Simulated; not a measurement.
Reactions of CH₅Sb (`[CH3][SbH2]`).

Program: an electronic-structure code. Geometries: PBE0-D4/def2-TZVP. ΔE: electronic, gas phase. CCSD(T)/CBS is the MP2 limit (def2-TZVPP, def2-QZVPP) plus CCSD(T) − MP2 in def2-TZVPP, frozen cores. This one scheme is used for every species. Functionals use def2-TZVPP. Elements past krypton have def2 core potentials. For In, Sb outer-core shells are correlated without core-valence functions, which leaves a few kJ/mol of doubt a bond. Scalar relativity is left out up to krypton. One conformer a species, not always the lowest.

```json
{"reaction": "`[CH3][SbH2]` + `[CH3][In]([NH2])[OH]` → `C[O][In]([CH3])[NH2]` + `[SbH3]`", "CCSD(T)/CBS(def2) (eV)": "0.85"}
{"reaction": "`[CH3][SbH2]` + `OCS` → `COCS` + `[SbH3]`", "CCSD(T)/CBS(def2) (eV)": "0.52"}
{"reaction": "`[CH3][SbH2]` + `CCC` → `C[CH](C)[SbH2]` + CH₄", "CCSD(T)/CBS(def2) (eV)": "?"}
{"reaction": "`[CH3][SbH2]` + `[F][Zn][CH2]S` → `[CH3][SbH][CH2]S` + `[F][ZnH]`", "CCSD(T)/CBS(def2) (eV)": "-0.06"}
{"reaction": "`[CH3][SbH2]` + `NCSCO` → `[CH3][SbH][CH2]N` + `OCS`", "CCSD(T)/CBS(def2) (eV)": "0.04"}
```

Question: Fill in the missing values. (Best estimate.)

Answer: The calculation gave: `[CH3][SbH2]` + `CCC` → `C[CH](C)[SbH2]` + CH₄: -0.05 eV.

Largest T1 diagnostic: 0.018, for `[F][ZnH]`.

Wall-clock times of runs on species here: PBE0-D4/def2-TZVP vibrational analysis (10 runs), 1.7 s to 2.6 min each. They ran on 2 to 4 threads of various AMD EPYC, Arm Neoverse and Intel Xeon processors (where recorded), plus one NVIDIA H100 GPU for one of the runs. Some shared hosts and GPUs; development build.
